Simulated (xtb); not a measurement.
xtb input:

```bash
xtb mol.xyz --gfnff --opt tight --chrg 0 --uhf 0
```
mol.xyz:
```
6

C     -1.82422356    -0.00727496    -0.06648002
C     -0.54561495     0.31879722    -0.02996540
C      0.69460172    -0.03732280     0.02657261
O      1.85279792    -0.16939667     0.07307410
H     -2.60217544     0.74973474    -0.11870559
H     -2.16878719    -1.03975820    -0.04665032
```

### Question
Predict the final energy.

### Answer
-1.15642 Eh (GFN-FF).
